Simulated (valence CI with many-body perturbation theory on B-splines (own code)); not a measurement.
# Energy levels of Ac LXXV

Calculated by configuration interaction combined with many-body perturbation theory (CI+MBPT): five valence electrons over a frozen Dirac-Fock core [Ne], radial functions for each j: 11 s, 11 p, 10 d, 8 f, 5 g, 2 h, with the one-electron correlation potential Σ1, the two-electron term Σ2, the three-electron term Σ3, Breit, model QED; selected CI, second order for the rest, scaled by the run's own slope (own B-spline code, finite nucleus).

The last digits are not significant, and no measured levels were compared; by estimate large intervals hold to a few tenths of a per cent, small ones and those within an open d or f shell to about a per cent. Among the levels kept, up to 3300 cm⁻¹ of a level comes from second order outside the variational space, and about a tenth of that is noise between levels of different J, which matters for small intervals.

Levels 136 to 174 of 174, with energies above the lowest level, (3s^2 3p1/2^2 3p3/2) J=3/2. "Leading %" is the weight of the configuration and term that name the level; weights of strongly mixed levels are sums over their largest components and can fall short. In the jj column 3d3/2^4 stands for four electrons in 3d with j = 3/2. Lifetimes count E1, E2, E3, M1 and M2 decay at the calculated energies, and are blank where another channel may lead or the interval is too uncertain; long ones can be off by a factor of two.

| No. | Configuration | Term | J | E (Ry) | Leading % | g | Lifetime | Leading jj |
| --- | --- | --- | --- | --- | --- | --- | --- | --- |
| 136 | 3s 3p3 3d | 2D° | 3/2 | 185.62 | 37 | 1.090 | 73.5 fs | 3s 3p1/2 3p3/2^2 3d5/2 (87 %) |
| 137 | 3s 3p3 3d | 2D° | 5/2 | 186.18 | 23 | 1.105 | 68.5 fs | 3s 3p1/2 3p3/2^2 3d5/2 (78 %) |
| 138 | 3s 3p3 3d | 2D° | 3/2 | 186.18 | 27 | 1.200 | 92.6 fs | 3s 3p1/2 3p3/2^2 3d5/2 (75 %) |
| 139 | 3s 3p2 3d2 | 6G | 7/2 | 186.54 | 19 | 1.041 | 154 fs | 3s 3p1/2 3p3/2 3d3/2^2 (88 %) |
| 140 | 3s2 3p 3d2 | 4G° | 9/2 | 186.74 | 47 | 1.151 | 48.1 fs | 3s^2 3p3/2 3d3/2 3d5/2 (72 %) |
| 141 | 3s 3p2 3d2 | 6F | 3/2 | 186.78 | 15 | 0.999 | 111 fs | 3s 3p1/2 3p3/2 3d3/2^2 (54 %) |
| 142 | 3p4 3d | 2F | 7/2 | 187.03 | 22 | 1.077 | 123 fs | 3p1/2^2 3p3/2^2 3d3/2 (66 %) |
| 143 | 3s2 3p 3d2 | 2H° | 11/2 | 187.12 | 69 | 1.127 | 103 fs | 3s^2 3p3/2 3d3/2 3d5/2 (96 %) |
| 144 | 3p4 3d | 4P | 1/2 | 187.18 | 35 | 1.398 | 111 fs | 3p1/2^2 3p3/2^2 3d3/2 (66 %) |
| 145 | 3s2 3p 3d2 | 4F° | 7/2 | 187.43 | 28 | 1.204 | 40.3 fs | 3s^2 3p3/2 3d3/2 3d5/2 (69 %) |
| 146 | 3p4 3d | 4D | 5/2 | 187.53 | 23 | 1.082 | 70.2 fs | 3p1/2^2 3p3/2^2 3d3/2 (66 %) |
| 147 | 3s 3p2 3d2 | 2G | 9/2 | 187.80 | 26 | 1.099 | 351 fs | 3s 3p1/2 3p3/2 3d3/2^2 (97 %) |
| 148 | 3s2 3p 3d2 | 2G° | 7/2 | 187.99 | 39 | 1.088 | 77.3 fs | 3s^2 3p3/2 3d3/2 3d5/2 (93 %) |
| 149 | 3s2 3p 3d2 | 4D° | 5/2 | 187.99 | 41 | 1.354 | 52.7 fs | 3s^2 3p3/2 3d3/2 3d5/2 (82 %) |
| 150 | 3s2 3p 3d2 | 2F° | 5/2 | 188.09 | 20 | 1.114 | 56.9 fs | 3s^2 3p3/2 3d3/2 3d5/2 (79 %) |
| 151 | 3s2 3p 3d2 | 4D° | 3/2 | 188.27 | 30 | 1.101 | 45.8 fs | 3s^2 3p3/2 3d3/2 3d5/2 (74 %) |
| 152 | 3p4 3d | 2D | 3/2 | 188.54 | 35 | 0.892 | 108 fs | 3p1/2^2 3p3/2^2 3d3/2 (56 %) |
| 153 | 3s2 3p 3d2 | 2S° | 1/2 | 188.79 | 25 | 1.566 | 37.9 fs | 3s^2 3p3/2 3d3/2 3d5/2 (65 %) |
| 154 | 3s2 3p 3d2 | 2G° | 7/2 | 189.66 | 34 | 1.106 | 51.2 fs | 3s^2 3p3/2 3d3/2 3d5/2 (83 %) |
| 155 | 3s 3p2 3d2 | 4F | 3/2 | 189.96 | 22 | 1.110 | 71.3 fs | 3s 3p1/2 3p3/2 3d3/2^2 (87 %) |
| 156 | 3s2 3p 3d2 | 2G° | 9/2 | 190.06 | 66 | 1.075 | 61.3 fs | 3s^2 3p3/2 3d3/2 3d5/2 (88 %) |
| 157 | 3s 3p2 3d2 | 4G | 5/2 | 190.16 | 26 | 0.960 | 55.9 fs | 3s 3p1/2 3p3/2 3d3/2^2 (97 %) |
| 158 | 3s2 3p 3d2 | 4D° | 5/2 | 190.22 | 28 | 1.182 | 42.6 fs | 3s^2 3p3/2 3d3/2 3d5/2 (74 %) |
| 159 | 3p4 3d | 2D | 3/2 | 190.45 | 13 | 1.285 | 53.6 fs | 3s 3p1/2 3p3/2 3d3/2^2 (64 %) |
| 160 | 3s2 3p 3d2 | 2D° | 3/2 | 190.55 | 51 | 0.954 | 63.4 fs | 3s^2 3p3/2 3d3/2 3d5/2 (89 %) |
| 161 | 3s 3p2 3d2 | 2G | 7/2 | 190.66 | 28 | 0.936 | 59.3 fs | 3s 3p1/2 3p3/2 3d3/2^2 (96 %) |
| 162 | 3s 3p2 3d2 | 4G | 5/2 | 190.81 | 21 | 1.124 | 55.5 fs | 3s 3p1/2 3p3/2 3d3/2^2 (96 %) |
| 163 | 3s2 3p 3d2 | 4S° | 3/2 | 190.88 | 26 | 1.359 | 36.9 fs | 3s^2 3p3/2 3d3/2 3d5/2 (70 %) |
| 164 | 3s 3p2 3d2 | 4D | 3/2 | 190.93 | 25 | 1.218 | 48.6 fs | 3s 3p1/2 3p3/2 3d3/2^2 (94 %) |
| 165 | 3s2 3p 3d2 | 2P° | 1/2 | 191.30 | 72 | 0.638 | 72.0 fs | 3s^2 3p3/2 3d3/2 3d5/2 (93 %) |
| 166 | 3s2 3p 3d2 | 2F° | 5/2 | 191.31 | 66 | 0.925 | 57.7 fs | 3s^2 3p3/2 3d3/2 3d5/2 (86 %) |
| 167 | 3s 3p2 3d2 | 4P | 1/2 | 191.41 | 33 | 1.952 | 35.9 fs | 3s 3p1/2 3p3/2 3d3/2^2 (85 %) |
| 168 | 3s 3p2 3d2 | 4D | 7/2 | 191.59 | 11 | 1.178 | 37.1 fs | 3s 3p1/2 3p3/2 3d3/2^2 (78 %) |
| 169 | 3s 3p2 3d2 | 2D | 5/2 | 191.62 | 23 | 1.329 | 79.7 fs | 3s 3p1/2 3p3/2 3d3/2^2 (95 %) |
| 170 | 3s 3p2 3d2 | 2D | 3/2 | 193.24 | 11 | 0.937 | 40.8 fs | 3s 3p1/2 3p3/2 3d3/2^2 (64 %) |
| 171 | 3s 3p2 3d2 | 2P | 1/2 | 193.65 | 35 | 1.117 | 34.6 fs | 3s 3p1/2 3p3/2 3d3/2^2 (96 %) |
| 172 | 3s 3p2 3d2 | 2F | 5/2 | 194.88 | 30 | 0.955 | 26.4 fs | 3s 3p1/2 3p3/2 3d3/2^2 (90 %) |
| 173 | 3s 3p2 3d2 | 2D | 3/2 | 195.15 | 30 | 0.916 | 31.9 fs | 3s 3p1/2 3p3/2 3d3/2^2 (87 %) |
| 174 | 3s 3p2 3d2 | 2P | 1/2 | 195.52 | 32 | 1.052 | 29.0 fs | 3s 3p1/2 3p3/2 3d3/2^2 (92 %) |

Where two levels of one J and parity lie close, their mixing, g and order are uncertain.

The calculation behind this took 2.6 min on one thread of Intel Xeon Platinum 8488C (Sapphire Rapids). The host was shared with other jobs.
